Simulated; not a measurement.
Consider the ligand exchange at the Si–C bond: `N[SiH2]CBO` + `NCN` → `NCN[SiH2]N` + `CBO`.

Calculated with an electronic-structure code (gas phase, PBE0-D4/def2-TZVP geometries, no zero-point term in ΔE). CBS: MP2 limit from def2 TZ/QZ plus the TZ coupled-cluster correction, frozen cores. DFT in def2-TZVPP. B3LYP here is the variant with VWN-RPA as its local correlation; programs differ in this. One conformer a species, not always the lowest.

| level | ΔE (kJ/mol) | difference from CCSD(T)/CBS |
| --- | --- | --- |
| PBE-D4 | -49.1 | 5.7 |
| r2SCAN-D4 | -53.3 | 1.5 |
| PBE0-D4 | -50.5 | 4.3 |
| B3LYP-D4 | -57.3 | -2.5 |
| ωB97M-V | -54.2 | 0.6 |
| B2PLYP | -57.7 | -2.9 |
| B3LYP | -57.5 | -2.7 |
| CCSD(T)/def2-TZVPP | -53.9 | 0.9 |
| HF/def2-QZVPP | -62.9 | -8.1 |
| MP2/def2-QZVPP | -56.4 | -1.6 |
| CCSD(T)/CBS | -54.8 | 0 |

Largest T1 diagnostic among the species: 0.012.

In def2-TZVPP, CCSD(T) changes the Hartree–Fock value by +8.2 kJ/mol (the triples alone add +1.1 kJ/mol) and MP2 changes it by +6.5 kJ/mol.

CCSD(T)/CBS has its own doubt, a few kJ/mol and more with outer-core shells, so smaller differences from it don't rank the levels.

Wall-clock times of runs on species here (8 to 14 atoms): PBE-D4/def2-TZVPP single point (4 runs), 1.3 to 3.1 s each; CCSD(T)/def2-TZVPP single point (4 runs), 17 s to 4.5 min each. They ran on 2 to 4 threads of Arm Neoverse V1 or Arm Neoverse V2 (where recorded). Some hosts were shared, so the times are rough. The program was a development build.
